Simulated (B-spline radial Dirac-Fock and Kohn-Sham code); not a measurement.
Electron momentum distribution of Bk²⁵⁺: Compton profiles

System: Bk²⁵⁺, configuration [Xe] 4f14 5d4.

Input of the calculation (task.json; shells as n, l, electrons):

```json
{"items": [{
  "Z": 97,
  "q": 25,
  "cfg": [[1, 0, 2], [2, 0, 2], [2, 1, 6], [3, 0, 2], [3, 1, 6], [3, 2, 10], [4, 0, 2], [4, 1, 6], [4, 2, 10], [4, 3, 14], [5, 0, 2], [5, 1, 6], [5, 2, 4]],
  "A": 247,
  "rrms": 5.8153,
  "do": ["scatter"],
  "s": [0.0, 0.04, 0.05, 0.06, 0.07, 0.09, 0.11, 0.13, 0.16, 0.2, 0.25, 0.31, 0.38, 0.47, 0.58, 0.72, 0.9, 1.11, 1.37, 1.7, 2.1, 2.6, 3.22],
  "pz": [0, 0.1, 0.2, 0.3, 0.4, 0.5, 0.6, 0.8, 1.0, 1.2, 1.4, 1.6, 1.8, 2.0, 2.5, 3.0, 4.0, 5.0, 7.0, 10.0, 15.0, 20.0, 30.0, 40.0, 60.0, 100.0],
  "hv_scatter": [2000, 5000, 8047.8, 20000, 30000, 50000, 100000, 500000]
}]}
```

Command: `python xray_run.py task.json out`

Model: the impulse approximation on Dirac-Fock densities. Program: a radial B-spline solver. pz is in atomic units of momentum; subshell profiles are per electron, for a selection of subshells; open shells are spread over both j values by their weights.

```csv
pz,J total,J 2p3/2,J 3p1/2,J 4p3/2,J 5d5/2
0,4.094,0.0143,0.0313,0.0729,0.111
0.3,4.085,0.0143,0.0313,0.0729,0.111
0.4,4.078,0.0143,0.0313,0.0729,0.111
0.5,4.069,0.0143,0.0313,0.0729,0.111
0.6,4.058,0.0143,0.0313,0.0729,0.111
0.8,4.029,0.0143,0.0313,0.0729,0.111
1,3.990,0.0143,0.0313,0.0728,0.111
1.2,3.943,0.0143,0.0313,0.0727,0.111
1.4,3.886,0.0143,0.0313,0.0725,0.111
1.6,3.819,0.0143,0.0313,0.0723,0.110
1.8,3.743,0.0143,0.0313,0.0719,0.109
2,3.658,0.0143,0.0313,0.0714,0.107
2.5,3.416,0.0143,0.0312,0.0696,0.0992
3,3.152,0.0143,0.0312,0.0667,0.0866
4,2.655,0.0143,0.0309,0.0577,0.0528
5,2.286,0.0143,0.0305,0.0456,0.0247
7,1.779,0.0142,0.0288,0.0219,0.00770
10,1.146,0.0140,0.0239,0.00673,0.00602
15,0.5794,0.0132,0.0132,0.00521,0.00101
20,0.3349,0.0117,0.00540,0.00239,0.000567
30,0.1367,0.00778,0.00122,0.000402,0.000319
40,0.06679,0.00439,0.00111,0.000361,9.52e-05
60,0.02227,0.00118,0.000602,0.000130,7.99e-06
100,0.005452,0.000102,9.78e-05,1.07e-05,< 1e-6
```

J(0) = 4.094. The 5p3/2 subshell gives the largest part, 13 %.

Mean momentum ⟨p⟩ by subshell (a.u.): 1s1/2 124, 2s1/2 43.9, 2p1/2 56.7, 2p3/2 44.0, 3s1/2 21.6, 3p1/2 25.6, 3p3/2 21.8, 3d3/2 26.2, 3d5/2 25.1, 4s1/2 11.6, 4p1/2 13.1, 4p3/2 11.6, 4d3/2 13.1, 4d5/2 12.6, 4f5/2 14.0, 4f7/2 13.7, 5s1/2 6.37, 5p1/2 6.93, 5p3/2 6.32, 5d3/2 6.79, 5d5/2 6.62.
